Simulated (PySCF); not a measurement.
# Computed properties of Sn(H)(F)2(OMe) (CH4F2OSn), SMILES C[O][SnH]([F])[F]

CH₄F₂OSn, SMILES C[O][SnH]([F])[F]. Geometry: B3LYP-D3(BJ)/def2-SVP. The structure was generated by enumeration; whether it is a known compound was not checked. The def2 effective core potentials stand for the cores of Sn; spin–orbit coupling is left out. One conformer was computed; it need not be the lowest. All values are computed for the isolated molecule unless a solvent is named; none is compared with measurement here.

**Structure.** The optimised structure has Cs symmetry. All 21 harmonic modes at B3LYP-D3(BJ)/def2-SVP (PySCF) are real, so it is a minimum. With heavy atoms numbered as in [SnH:1]([F:2])([F:3])[O:4][CH3:5], the shortest bond between them is O4–C5 at 1.420 Å and the longest Sn1–O4 at 1.964 Å.

**Vibrations.** The strongest infrared lines (harmonic, unscaled, degenerate partners summed) lie at 1091 cm⁻¹ (207 km/mol, O 52 %, C 44 %), 2994 cm⁻¹ (66 km/mol, H 97 %), 643 cm⁻¹ (61 km/mol, F 84 %, Sn 16 %). The softest mode is at 36 cm⁻¹ and the zero-point energy is 32.6 kcal/mol.

**Electronic structure.** HF/def2-TZVP (PySCF) places the frontier levels at -12.60 and 1.90 eV, a gap of 14.50 eV, and gives a dipole moment of 2.33 D and a mean polarisability of 44.0 bohr³. PBE/def2-TZVP (PySCF) at the same geometry gives -6.90 and -2.88 eV, so its gap is 10.48 eV narrower. An orbital gap is neither the optical nor the fundamental gap.

**Excitations.** TDA-PBE0/def2-SVPD (PySCF) has S1 at 5.10 eV (243 nm, f = 0.006, weak); the most intense of the 10 singlets computed lies at 7.68 eV (f = 0.11). T1 (TDA) is at 4.69 eV, 0.41 eV under S1. TDA-PBE/def2-SVPD (PySCF) puts S1 at 4.14 eV. No vertical singlet excitation falls in the visible range (under 3.1 eV).
